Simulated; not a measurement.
Input:

Input:
```yaml
crystal:
  periodic: [false, false, false]
  atoms:
    - {symbol: Cr, position_ang: [0.00000000, 0.00000000, 0.00000000]}
basis:
  gaussian:
    orbitals: def2-TZVPD
hamiltonian:
  xc: {name: CAM-B3LYP}
total_charge: 1
magnetization: {spin_polarized: true, initial_magnetization: 5}
scf: {lower_state_search: full}
```

Question: Predict the final energy.

Answer: -1044.21989 Eh (CAM-B3LYP/def2-TZVPD). The basis has 48 functions.
